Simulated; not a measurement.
A set of 12 reactions (group exchange), with CCSD(T)/CBS values in kJ/mol:

```json
{"reaction": "`C[SiH2]CC=S` + `O=CO` → `C[SiH2]C(=O)O` + `CC=S`", "ΔE": "12.0"}
{"reaction": "`[GeH3][GeH2][SiH2][GeH2][GeH3]` + `[GeH3][SiH2][GeH3]` → `[GeH3][SiH2][GeH2][SiH2][GeH2][GeH3]` + `[GeH3][GeH3]`", "ΔE": "-2.7"}
{"reaction": "`[OH][SnH2][O][SiH3]` + CH₃OH → `O[CH2][SnH2][OH]` + `O[SiH3]`", "ΔE": "79.0"}
{"reaction": "`O=C[SiH](O)Cl` + SiH₄ → `O=C[SiH]([SiH3])Cl` + H₂O", "ΔE": "103.5"}
{"reaction": "`C=C=[CH][ZnH]` + CH₃NH₂ → `N[CH2][ZnH]` + `C=C=C`", "ΔE": "48.2"}
{"reaction": "`BC=C1CC1` + `CO[SiH2]S` → `BO[SiH2]S` + `CC=C1CC1`", "ΔE": "-173.7"}
{"reaction": "`[OH][Hf]([Cl])([Cl])[Cl]` + `CC(I)CF` → `[Cl][Hf]([Cl])([Cl])[I]` + `CC(O)CF`", "ΔE": "22.4"}
{"reaction": "`C[CH2][Al]([F])[Br]` + CH₄ → `C[CH2][Al]([CH3])[F]` + HBr", "ΔE": "173.8"}
{"reaction": "`[F][Zn][CH2]S` + `CCF` → `FCCCS` + `[F][ZnH]`", "ΔE": "15.2"}
{"reaction": "`C=CB(N)CF` + SiH₄ → `NB([SiH3])CF` + `C=C`", "ΔE": "14.0"}
{"reaction": "`O[SiH2]S[SiH2]F` + `[CH3][SnH2][F]` → `F[SiH2][CH2][SnH2][F]` + `O[SiH2]S`", "ΔE": "54.1"}
{"reaction": "`C#CC[SeH]` + `NBF` → `NB(F)[SeH]` + `C#CC`", "ΔE": "-103.1"}
```

Calculated with an electronic-structure code (gas phase, PBE0-D4/def2-TZVP geometries, no zero-point term in ΔE). CCSD(T)/CBS is the MP2 limit (def2-TZVPP, def2-QZVPP) plus CCSD(T) − MP2 in def2-TZVPP, frozen cores. This one scheme is used for every species. DFT in def2-TZVPP. B3LYP here is the variant with VWN-RPA as its local correlation; programs differ in this. Elements past krypton have def2 core potentials. For Br, Ge, Hf, I, Se, Sn outer-core shells are correlated without core-valence functions, which leaves a few kJ/mol of doubt a bond. Scalar relativity is left out up to krypton. One conformer a species, not always the lowest.

(1) Give the mean, mean absolute and largest difference (level minus CCSD(T)/CBS, kJ/mol) for: r2SCAN-D4, PBE0-D4, B3LYP-D4, PBE, r2SCAN, PBE0, B3LYP, MP2/def2-TZVPP, SCS-MP2/def2-TZVPP, CCSD(T)/def2-TZVPP, MP2/def2-QZVPP, HF/CBS(def2), MP2/CBS(def2), CCSD/CBS(def2). (Estimate.)

The largest T1 diagnostic in the set is 0.018, for `[F][ZnH]` (customary mark 0.02).

CCSD(T)/CBS is a level of theory with its own doubt, and the functionals carry their triple-zeta basis error, so these figures describe this set and don't rank the functionals.

Answers

(1) The calculation gave: 
```csv
level,mean,mean absolute,largest
r2SCAN-D4,0.4,2.7,-6.3
PBE0-D4,-2.3,5.0,-12.7
B3LYP-D4,0.9,1.9,6.0
PBE,-2.6,6.4,-15.7
r2SCAN,0.5,2.9,-6.5
PBE0,-2.0,4.8,-10.7
B3LYP,1.2,3.6,6.8
MP2/def2-TZVPP,2.3,4.1,9.9
SCS-MP2/def2-TZVPP,3.0,3.7,13.6
CCSD(T)/def2-TZVPP,-0.2,2.4,-4.8
MP2/def2-QZVPP,2.6,3.5,7.5
HF/CBS(def2),5.6,9.6,26.9
MP2/CBS(def2),2.5,3.4,6.2
CCSD/CBS(def2),0.3,0.9,2.7
```

Wall times of runs on species here (2 to 20 atoms): PBE0-D4/def2-TZVPP single point (47 runs), 0.2 to 6 s each on 2 to 6 threads, plus one NVIDIA H100 GPU for 2 of the runs; r2SCAN-D4/def2-TZVPP single point (47 runs), 0.45 to 8 s each on 2 to 6 threads, plus one NVIDIA H100 GPU for 2 of the runs; PBE0-D4/def2-TZVP relaxation (47 runs), 0.8 to 73 s each on 2 to 6 threads, plus one NVIDIA H100 GPU for 4 of the runs; PBE0-D4/def2-TZVP vibrational analysis (37 runs), 0.8 s to 3.3 min each on 2 to 4 threads, plus one NVIDIA H100 GPU for one of the runs. They ran on various AMD EPYC, Arm Neoverse and Intel Xeon processors (where recorded). Some hosts and some GPUs were shared with other jobs. The program was a development build.
